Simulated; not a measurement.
Results of a calculation; reference values are marked as such.
Ionisation ladder of astatine, from At44+ to At69+ (ions without a valid solution omitted). Each ion is in the ground configuration listed by NIST, and IE = E(next ion) - E(this ion). Level of theory: scalar-relativistic Kohn-Sham, SCAN, spin-polarised, spherical densities, finite nucleus; open shells are filled with parallel spins first (spin-orbit coupling, left out, can overturn this in heavy ions); meta-GGA in the generalised Kohn-Sham scheme; Fermi nuclear charge, rms radius 5.5391 fm (a radial shooting solver on a logarithmic mesh with Libxc functionals).

| species | configuration | E (hartree) | IE, Delta-SCF (eV) | <r> HOMO (bohr) | IE, NIST (eV) | kind | error (eV) |
|---|---|---|---|---|---|---|---|
| At44+ | [Kr] 4d5 | -21588.3202 | 2296.6 | 0.348 | 2266 | theory | +30.6 |
| At45+ | [Kr] 4d4 | -21503.9217 | 2361.0 | 0.345 | 2373 | theory | -12.0 |
| At46+ | [Kr] 4d3 | -21417.1563 | 2425.8 | 0.343 | 2439 | theory | -13.2 |
| At47+ | [Kr] 4d2 | -21328.0104 | 2490.5 | 0.341 | 2510 | theory | -19.5 |
| At48+ | [Kr] 4d1 | -21236.4858 | 2555.5 | 0.339 | 2576 | theory | -20.5 |
| At49+ | [Kr] | -21142.5726 | 2901.6 | 0.341 | 2841 | theory | +60.6 |
| At50+ | [Ar] 3d10 4s2 4p5 | -21035.9406 | 2964.8 | 0.339 | 2905 | theory | +59.8 |
| At53+ | [Ar] 3d10 4s2 4p2 | -20701.3059 | 3178.9 | 0.334 | 3312 | theory | -133.1 |
| At54+ | [Ar] 3d10 4s2 4p1 | -20584.4846 | 3242.0 | 0.333 | 3388 | theory | -146.0 |
| At57+ | [Ar] 3d10 | -20199.0406 | 6038.1 | 0.148 | 5976 | theory | +62.1 |
| At58+ | [Ar] 3d9 | -19977.1445 | 6188.8 | 0.147 | 6122 | theory | +66.8 |
| At59+ | [Ar] 3d8 | -19749.7117 | 6339.8 | 0.146 | 6279 | theory | +60.8 |
| At60+ | [Ar] 3d7 | -19516.7281 | 6491.0 | 0.145 | 6445 | theory | +46.0 |
| At61+ | [Ar] 3d6 | -19278.1870 | 6642.3 | 0.144 | 6604 | theory | +38.3 |
| At62+ | [Ar] 3d5 | -19034.0887 | 6852.9 | 0.143 | 6759 | theory | +93.9 |
| At63+ | [Ar] 3d4 | -18782.2505 | 7011.7 | 0.142 | 7068 | theory | -56.3 |
| At64+ | [Ar] 3d3 | -18524.5770 | 7170.7 | 0.141 | 7230 | theory | -59.3 |
| At65+ | [Ar] 3d2 | -18261.0574 | 7329.9 | 0.140 | 7410 | theory | -80.1 |
| At66+ | [Ar] 3d1 | -17991.6888 | 7488.9 | 0.139 | 7570 | theory | -81.1 |
| At67+ | [Ar] | -17716.4753 | 8235.3 | 0.156 | 8030 | theory | +205.3 |
| At68+ | [Ne] 3s2 3p5 | -17413.8353 | 8374.3 | 0.155 | 8180 | theory | +194.3 |
| At69+ | [Ne] 3s2 3p4 | -17106.0859 | 8510.2 | 0.155 | 8330 | theory | +180.2 |

Reference values: NIST Atomic Spectra Database (exp. = measured, semi-emp. = semi-empirical, theory = theoretical value adopted there). The ionisation energy per charge of the ion left behind rises most, in proportion, at At57+ ([Ar] 3d10), from 58.946 to 104.11 eV. Open shells are spherical and high-spin; term and fine-structure splittings are not resolved. Spin-orbit splitting is averaged out at the scalar-relativistic level.

Cost: 25 timed runs behind this took 0.13 to 3.1 s of wall time each (median 0.15 s), on one thread (processor not recorded).
